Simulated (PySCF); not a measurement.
Values are calculated unless marked as measured or tabulated.
SiGe2H7SO

SiGe2H7SO is a small molecule (built as: Ge site whose three back bonds go to OGeH3, H, SSiH3), neutral, doublet. The structure, one conformer, was relaxed in the gas phase by PBE0-D3(BJ)/def2-SVP. No frequency run checks that it is a minimum.

SMILES: [SiH3][S][GeH][O][GeH3]

```tsv
atom	x (Å)	y (Å)	z (Å)
Ge1	0.144	-1.541	1.156
O2	0.100	0.035	1.964
Ge3	0.017	1.709	1.337
S4	-1.212	-1.562	-0.644
Si5	0.146	-0.784	-2.117
H6	-0.481	-2.531	2.181
H7	-1.132	1.811	0.319
H8	1.365	2.053	0.678
H9	-0.240	2.583	2.573
H10	0.669	0.558	-1.720
H11	-0.640	-0.657	-3.377
H12	1.304	-1.701	-2.333
```

EPR values by unrestricted B3LYP, IGLO-III on O S Si, def2-TZVP-core on Ge, pcH-1 on H (-core: s and p functions uncontracted, three tight s functions added).

Predict g and the largest hyperfine couplings. Where does the spin sit?

g = 1.9985, 2.0041, 2.0104. The spin sits on Ge1 (65 %, bonded to 1 O + 1 S + 1 H) by Mulliken populations.
| atom | isotope | isotropic (MHz) | dipolar, principal values (MHz) |
| --- | --- | --- | --- |
| Ge1 | 73Ge | -304.4 | -49.4, 24.4, 25.0 |
| H6 | 1H | 207.6 | -4.3, 0.1, 4.3 |
| O2 | 17O | -30.2 | -42.2, 20.6, 21.6 |
| S4 | 33S | -3.0 | -16.5, -15.6, 32.0 |
| Si5 | 29Si | -24.2 | -1.4, 0.5, 0.9 |
| H9 | 1H | 4.1 | -1.1, -0.9, 2.0 |

How do the isotropic couplings move with BHandHLYP?

Ge1 -304.4 to -324.8 MHz, H6 207.6 to 204.4 MHz, O2 -30.2 to -35.9 MHz, S4 -3.0 to -2.5 MHz.

Hyperfine couplings lack scalar relativity, which matters from Cu on.

The 2 runs behind this took 17 min in all, one thread each of Arm Neoverse V1 on a shared host, launched as `OMP_NUM_THREADS=1 python cluster_run.py task.json out`.
